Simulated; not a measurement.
**Ligand exchange: C2H3F + SiI4 → C2H2FI + SiHI3**

Species: C2H3F `C=CF`, singlet; SiI4 `I[Si](I)(I)I`, singlet; C2H2FI `C=C(F)I`, singlet; SiHI3 `I[SiH](I)I`, singlet. The partners trade H for I: C–H and Si–I bonds give way to C–I and Si–H.

Shapes, held fixed at every level: PBE0-D4/def2-TZVP. Programs: an electronic-structure code. The zero-point and thermal change to 298 K, harmonic and unscaled (PBE0-D4/def2-TZVP), is -8.9 kJ/mol.

Question: Estimate ΔH(298 K) of this reaction.

Answer: The highest level, CCSD(T)/def2-TZVPP, gives ΔH(298 K) = +118.0 kJ/mol; the levels span +118.0 to +127.7. The column of differences is taken from that level and isn't an error. No measured value is set beside it here. For atoms past krypton def2 sets carry core potentials with scalar relativity. Outer-core shells of I are correlated, in sets that cover them unevenly. Core time is wall time times threads, on shared x86 and Arm servers, and rough.

| level | kind | ΔH(298 K) (kJ/mol) | less CCSD(T)/def2-TZVPP | core time (sum over the molecules) |
| --- | --- | --- | --- | --- |
| HF/def2-SVP | Hartree–Fock | +127.0 | +9.0 | – |
| PBE-D4/def2-TZVPP | GGA | +120.9 | +2.9 | 25 s |
| r2SCAN-D4/def2-TZVPP | meta-GGA | +119.6 | +1.6 | 42 s |
| wB97M-V/def2-TZVPP | range-separated hybrid | +123.4 | +5.4 | 1.9 min |
| MP2/def2-SVP | perturbation theory | +127.7 | +9.7 | – |
| CCSD(T)/def2-SVP | coupled cluster or CI | +119.1 | +1.1 | 45 s |
| CCSD(T)/def2-TZVPP | coupled cluster or CI | +118.0 | 0.0 | 6.4 min |

Cost: 24 timed runs behind this (inputs of 5 to 6 atoms) needed 0.65 to 66 s of wall time each (median 6.8 s), on 2 to 4 threads of AMD EPYC 7R13 or Intel Xeon 6975P-C (where recorded), plus one NVIDIA H100 GPU for 3 of the runs. Some hosts and some GPUs were shared, and the program was a development build.
